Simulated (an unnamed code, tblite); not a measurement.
Species of one formula, C4H6NiO2 (singlet), each relaxed with PBE-D4/def2-SVP in the unnamed code.

The xTB rows come from tblite. Correlated methods freeze 11 core orbitals; core or outer-core shells of Ni are correlated, in sets that lack core-valence functions.

Run but left out: HF/def2-SVP, BHLYP-D4/def2-TZVP (A: restricted singlet, unstable in another Hartree–Fock run and untested here); HF/def2-TZVP, MP2/def2-TZVP (A: restricted singlet, unstable towards broken spin symmetry).

A: The restricted singlet is unstable towards broken spin symmetry in Hartree–Fock (as tested in another run); at PBE-D4/def2-SVP, PBE-D4/def2-TZVP, r2SCAN-D4/def2-TZVP, PBE0-D4/def2-SVP and others this wasn't settled. At CCSD(T)/def2-SVP T1 of the charge 0 singlet is large (up to 0.050), so the single-reference result is doubtful. B: The restricted singlet is unstable towards broken spin symmetry in Hartree–Fock (as tested in another run); at PBE-D4/def2-SVP, PBE-D4/def2-TZVP, r2SCAN-D4/def2-TZVP, PBE0-D4/def2-SVP and others this wasn't settled.

Other spin states weren't relaxed.

A:

```xyz
13

C     1.225    0.946    0.420
C    -1.345    0.266    0.832
C    -1.186   -1.585   -0.956
C     1.419   -0.779   -1.487
Ni    0.041   -0.415   -0.429
O    -2.013   -2.334   -1.254
O     2.339   -0.968   -2.159
H     1.501    0.507    1.401
H     0.647    1.875    0.585
H     2.153    1.188   -0.133
H    -0.877    0.449    1.818
H    -2.233   -0.382    0.966
H    -1.672    1.232    0.396
```

B:

```xyz
13

C     1.732   -1.022    0.098
C     0.276    0.637    1.621
C    -1.712    1.035   -0.109
C    -0.301   -0.666   -1.603
Ni    0.007   -0.002    0.000
O     0.439    1.056    2.684
O    -0.512   -1.102   -2.650
H     1.985   -1.322    1.133
H     2.517   -0.328   -0.273
H     1.731   -1.927   -0.539
H    -2.507    0.373    0.296
H    -1.974    1.305   -1.151
H    -1.683    1.963    0.494
```

Task: Estimate which lies lowest at each level, and how far above it the others are (eV).

Result: 
| level | A | B |
| --- | --- | --- |
| GFN1-xTB | 0.20 | 0.00 |
| GFN2-xTB | 0.27 | 0.00 |
| PBE-D4/def2-SVP | 0.00 | 0.16 |
| PBE-D4/def2-TZVP | 0.00 | 0.17 |
| r2SCAN-D4/def2-TZVP | 0.00 | 0.15 |
| PBE0-D4/def2-SVP | 0.01 | 0.00 |
| PBE0-D4/def2-TZVP | 0.00 | 0.02 |
| r2SCAN0-D4/def2-TZVP | 0.00 | 0.00 |
| MP2/def2-SVP | 0.00 | 0.30 |
| CCSD/def2-SVP | 0.03 | 0.00 |
| CCSD(T)/def2-SVP | 0.00 | 0.10 |
Point groups (tolerance 0.1 Å): A C2, B not assigned. A and B have the same bonds, so they are conformers or stereoisomers.

Run times (inputs of 13 atoms) on AMD EPYC 7B13: PBE-D4/def2-SVP single point in the unnamed code (2 runs), 1.6 to 1.7 s each on 4 threads; PBE-D4/def2-TZVP single point in the unnamed code (2 runs), 3.4 to 3.5 s each on 4 threads; PBE0-D4/def2-TZVP single point in the unnamed code (2 runs), 5.5 to 6 s each on 4 threads; r2SCAN0-D4/def2-TZVP single point in the unnamed code (2 runs), 7 s each on 4 threads; CCSD(T)/def2-SVP single point in the unnamed code (2 runs), 45 s each on 4 threads. The hosts were shared with other jobs. The unnamed code was a development build.
